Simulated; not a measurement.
Q: The mean radii <r> (bohr) of the occupied orbitals of an atom or ion are listed with their occupations. Method: scalar-relativistic Kohn-Sham, BLYP, spin-unpolarised, spherical densities, point nucleus; computed with a radial shooting solver on a logarithmic mesh with Libxc functionals.

orbital  occ.      <r>
1s          2  0.01257
2s          2  0.05275
2p          6  0.04999
3s          2   0.1363
3p          6   0.1419
3d         10   0.1295
4s          2   0.2935
4p          6   0.3188
4d         10   0.3298
4f         14   0.3215
5s          2   0.6005
5p          6   0.6796
5d         10   0.7893
6s          2    1.328
6p          6    1.684
5f          9    1.241
7s          1    3.617

Name the element and its charge.

A: Z = 97, berkelium, charge +1: Bk+ in [Rn] 5f9 7s1. The 1s radius gives Z: for a bare nucleus <r> = (2 gamma + 1)/(2Z) with gamma = sqrt(1 - (Z/c)^2), 0.01244 bohr for Z = 97, and screening makes it slightly larger (0.01257 here). The occupations add up to 96, and the charge is Z minus that.

The run behind this took 0.2 s (wall time) on one thread (processor not recorded).
